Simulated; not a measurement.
The gradient vanishes at this geometry of ZrOF2 (point group C2v).

```xyz
4

Zr    -0.0290     0.0000     0.0000
F     -0.8501     0.0000     1.7785
F     -0.8501     0.0000    -1.7785
O      1.7292     0.0000     0.0000
```
Charge 0, spin multiplicity 1.

Problem. Is this stationary point a minimum or a saddle point for PBE-D3(BJ)/def2-TZVP with def2 ECPs, restricted? Give the evidence from the Hessian.

Solution. First-order saddle, 95i cm⁻¹. Vibrational wavenumbers (cm⁻¹): 95i, 158, 229, 590, 630, 933. The lowest imaginary mode moves mainly O4, F2, F3, Zr1. Stepping along it and relaxing lowers the energy by 1.66 kcal/mol: the bonds are kept, in a shape that is pyramidal, angles summing to 338° (that point against this one: sorted bond angles differing by up to 13°), and the point group is then Cs (minimum). The finite-difference Hessian keeps the D3 coordination weights fixed.
